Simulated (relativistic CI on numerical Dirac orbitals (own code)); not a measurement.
**Sg⁵⁰⁺: sensitivity of the levels to the model**

Base calculation: Dirac-Coulomb-Breit CI, separate exchange-only KLI orbitals for each configuration, model QED, unscaled Slater integrals.

Configuration list (outside the closed core [Ar] 3d10): 4s2 4p6 4d10 4f10, 4s2 4p6 4d9 4f11, 4s2 4p6 4d8 4f12, 4s2 4p6 4d10 4f9 5s, 4s2 4p5 4d10 4f11, 4s2 4p6 4d10 4f8 5s2, 4s2 4p4 4d10 4f12, 4s 4p6 4d10 4f11, 4s2 4p5 4d9 4f12, 4p6 4d10 4f12, 4s 4p6 4d9 4f12. Levels of other configurations are missing.

Variants: (1) P86 correlation estimate; (2) Breit term removed; (3) only the first 3 configurations. Shifts of the energy above 4s2 4p6 4d10 4f10 5I_8, in cm⁻¹, for the lowest level and the first level of each name with at least 55 % of one term (blank where a level changes its place among those of its configuration and J or its character, or is not in the variant):

| Level | Base | Δ(1) | Δ(2) | Δ(3) |
| --- | --- | --- | --- | --- |
| 4s2 4p6 4d10 4f10 5I_8 | 0 | 0 | 0 | 0 |
| 4s2 4p6 4d10 4f10 5I_7 | 217419 | 0 | +4426 | -162 |
| 4s2 4p6 4d10 4f10 3L_9 | 290396 | 0 | +10520 | -36 |
| 4s2 4p6 4d10 4f10 3M_10 | 320881 | -1 | +13737 | -88 |
| 4s2 4p6 4d10 4f10 3F_2 | 400968 | +2 | -1088 | +3426 |
| 4s2 4p6 4d10 4f10 5I_6 | 460992 | 0 | +8933 | +126 |
| 4s2 4p6 4d10 4f10 3M_9 | 536626 | -1 | +17826 | -34 |

At this charge energies of transitions that change n are usually good to better than 1 %, and those within a shell (Δn = 0) to a few per cent.

Ionisation energy from the two ground configurations alone: base 2782.94 eV; P86 correlation estimate 2785.31 eV.

LS names give the leading component of a level, which can be under half, so a name can repeat, a term be missing and a line seem to break the LS rules.

Run times: 4 timed runs behind this took 0.66 to 1.9 s of wall time each, on one thread (processor not recorded).
